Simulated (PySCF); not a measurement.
Al(H)2(OH)(MeCN) (C2H6AlNO), SMILES CC#N.[OH][AlH2] (of its parts, which are bonded in the computed structure), neutral, multiplicity 1. Atoms are numbered in the order given.

```xyz
11

Al    -1.5759     0.3560    -0.0274
H     -2.1479    -0.7748     0.9613
H     -1.9553     0.3514    -1.5980
O     -1.2950     1.8953     0.7517
H     -1.2457     2.6941     0.2041
C      2.7180    -1.4824    -0.2745
C      1.3953    -0.8910    -0.2313
N      0.3319    -0.4159    -0.1909
H      3.4491    -0.8064     0.2119
H      3.0272    -1.6505    -1.3253
H      2.7163    -2.4531     0.2604
```
Charge 0, spin multiplicity 1.

Coordinates come from a PBE-D3(BJ)/def2-SVP optimisation. The structure was generated by enumeration; whether it is a known compound was not checked.

The numbers are results of TDA-PBE/def2-SVPD (PySCF), not measurements.

Vertical excitations. 

| state | energy (eV) | λ (nm) | f | main pairs |
|---|---|---|---|---|
| S1 | 3.72 | 334 | 0.003 | HOMO→LUMO 99 % |
| S2 | 3.99 | 311 | 0.061 | HOMO→LUMO+1 93 % |
| S3 | 4.14 | 300 | 0.014 | HOMO−1→LUMO 95 % |
| S4 | 4.17 | 297 | 0.001 | HOMO−1→LUMO+1 99 % |
| S5 | 4.69 | 264 | 0.011 | HOMO−2→LUMO 57 %, HOMO−2→LUMO+1 41 % |
| S6 | 4.81 | 258 | 0.021 | HOMO→LUMO+2 77 %, HOMO−2→LUMO+1 12 % |
| S7 | 4.84 | 256 | 0.068 | HOMO−2→LUMO+1 43 %, HOMO−2→LUMO 29 %, HOMO→LUMO+2 23 % |
| S8 | 5.23 | 237 | 0.019 | HOMO−1→LUMO+2 98 % |
| S9 | 5.74 | 216 | 0.005 | HOMO−2→LUMO+2 57 %, HOMO−3→LUMO 41 % |
| S10 | 5.76 | 215 | 0.020 | HOMO−3→LUMO 53 %, HOMO−2→LUMO+2 43 % |
| T1 | 3.65 | 340 | 0 | HOMO→LUMO 96 % |
| T2 | 3.67 | 338 | 0 | HOMO→LUMO+1 96 % |
| T3 | 4.03 | 308 | 0 | HOMO−1→LUMO 100 % |
| T4 | 4.12 | 301 | 0 | HOMO−1→LUMO+1 100 % |
Triplets are in the Tamm–Dancoff approximation.
